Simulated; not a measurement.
Sn3+, configuration [Kr] 4d10 5d1 (not the ground configuration). All-electron calculation, scalar-relativistic Kohn-Sham, LDA (Slater exchange, VWN5 correlation), spin-polarised, spherical densities, finite nucleus; open shells are filled with parallel spins first (spin-orbit coupling, left out, can overturn this in heavy ions); Fermi nuclear charge, rms radius 4.6519 fm. Program: a radial shooting solver on a logarithmic mesh with Libxc functionals.

Radial electron density D(r) = 4 pi r^2 rho(r):

```
   r/bohr * D(r) (the largest magnitude, 81.7, reaches the edge; | marks zero)
  0.00135 | *
 0.001815 |  *
 0.002421 |    *
 0.003255 |       *
 0.004377 |           *
 0.005884 |                *
 0.007911 |                        *
  0.01055 |                                *
  0.01419 |                                       *
  0.01907 |                                          *
  0.02564 |                                         *
  0.03448 |                                     *
  0.04598 |                                     *
  0.06182 |                                             *
  0.08312 |                                                      *
   0.1117 |                                                   *
    0.149 |                                        *
   0.2004 |                                       *
   0.2694 |                                             *
   0.3622 |                                *
    0.487 |               *
   0.6495 |              *
   0.8733 |              *
    1.174 |        *
    1.579 |  *
    2.122 |*
    2.831 *
    3.806 *
    5.117 *
    6.879 *
    9.249 *
```

D(r) has 4 maxima, at r = 0.0205, 0.0900, 0.263, 0.781 bohr, and minima at 0.0398, 0.174, 0.571 bohr, inside which lie 1.99, 11.21, 29.00 electrons.

The calculation behind this took 0.2 s on one thread (processor not recorded).
